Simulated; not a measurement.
I2+, 51 electrons, occupied as [Kr] 4d10 5s2 5p3.

Calculated with a radial shooting solver on a logarithmic mesh with Libxc functionals: scalar-relativistic Kohn-Sham, HCTH/407, spin-unpolarised, spherical densities, finite nucleus; Fermi nuclear charge, rms radius 4.75 fm.

Energy parts (Ry):
| part | energy |
|---|---|
| total | -14238.89594 |
| kinetic | 14943.23269 |
| electron-nucleus | -34372.84792 |
| Hartree | 5560.74950 |
| exchange-correlation | -370.03020 |

Orbitals (lengths in bohr, moments of r in powers of bohr; <r^-3> diverges for s and p1/2; r(max) is where P^2 peaks):
\begin{tabular}{lrrrrrr}
orbital & occ. & eigenvalue (Ry) & <r> & <1/r> & <r^-3> & r(max) \\ \hline
1s & 2 & -2425.012 & 0.02724 & 56.80 & - & 0.01755 \\
2s & 2 & -376.4952 & 0.1172 & 13.02 & - & 0.09915 \\
2p & 6 & -338.2991 & 0.1025 & 12.46 & 5773 & 0.07947 \\
3s & 2 & -77.32527 & 0.3139 & 4.671 & - & 0.2856 \\
3p & 6 & -64.92952 & 0.3118 & 4.442 & 1106 & 0.2793 \\
3d & 10 & -46.35123 & 0.2881 & 4.207 & 152.7 & 0.2313 \\
4s & 2 & -14.86945 & 0.7389 & 1.889 & - & 0.6800 \\
4p & 6 & -10.97433 & 0.7899 & 1.731 & 216.4 & 0.7141 \\
4d & 10 & -5.27762 & 0.9136 & 1.451 & 22.64 & 0.7754 \\
5s & 2 & -2.66619 & 1.867 & 0.6981 & - & 1.668 \\
5p & 3 & -1.81414 & 2.199 & 0.5854 & 25.72 & 1.923 \\
\end{tabular}

The highest occupied level is 5p at -24.683 eV. The electron density at the nucleus is 2.566e+05 e/bohr^3 (large components only).

Run on one thread of a shared host, so times are rough (Arm Neoverse N1): 0.18 s of CPU time, 0.18 s wall, 19 iterations on 2254 mesh points.
